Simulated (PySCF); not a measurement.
Isomers of C5H4OS, mass 111.998 u with the commonest isotopes. Computed with PBE0-D3(BJ)/def2-SVP geometry optimisation, gas phase in PySCF. One conformer each, none proved a minimum here; rigid rotors.

Task: Order these by rotational constant C, smallest first.
A. `[O:1]=[CH:2][c:3]1[cH:4][cH:5][s:6][cH:7]1` with O1–C2–C3–C4 179°
B. `[S:1]=[CH:2][c:3]1[cH:4][cH:5][cH:6][o:7]1` with S1–C2–C3–C4 0°
C. `[O:1]=[CH:2][c:3]1[cH:4][cH:5][cH:6][s:7]1` with O1–C2–C3–C4 0°

Result: B (1116 MHz), A (1233 MHz), C (1322 MHz).

Task: Order these by radius of gyration √(Σ m r²/M), smallest first.
A. `[S:1]=[CH:2][c:3]1[cH:4][cH:5][cH:6][o:7]1` with S1–C2–C3–C4 0°
B. `[O:1]=[CH:2][c:3]1[cH:4][cH:5][s:6][cH:7]1` with O1–C2–C3–C4 179°
C. `[O:1]=[CH:2][c:3]1[cH:4][cH:5][cH:6][s:7]1` with O1–C2–C3–C4 0°

Result: C (1.848 Å), B (1.913 Å), A (2.011 Å).

Task: Order these by rotational constant B, largest first.
A. `[O:1]=[CH:2][c:3]1[cH:4][cH:5][s:6][cH:7]1` with O1–C2–C3–C4 179°
B. `[S:1]=[CH:2][c:3]1[cH:4][cH:5][cH:6][o:7]1` with S1–C2–C3–C4 0°
C. `[O:1]=[CH:2][c:3]1[cH:4][cH:5][cH:6][s:7]1` with O1–C2–C3–C4 0°

Result: C (1792 MHz), A (1551 MHz), B (1302 MHz).

```csv
SMILES,point group,Ia (u·Å²),Ib (u·Å²),Ic (u·Å²),κ,μa (D),μb (D),μc (D)
S=Cc1ccco1,Cs,64.74,388.21,452.95,-0.94,3.57,0.06,0.00
O=Cc1cccs1,Cs,100.33,282.00,382.33,-0.75,3.24,0.28,0.00
O=Cc1ccsc1,Cs,83.97,325.79,409.76,-0.87,2.54,1.65,0.01
```

Timing: 3 timed runs behind this (PBE0-D3(BJ)/def2-SVP geometry optimisation; inputs of 11 atoms) took 27 to 44 s of wall time each, on one thread of Arm Neoverse V1 (where recorded). Some hosts were shared with other jobs, which can slow a run.
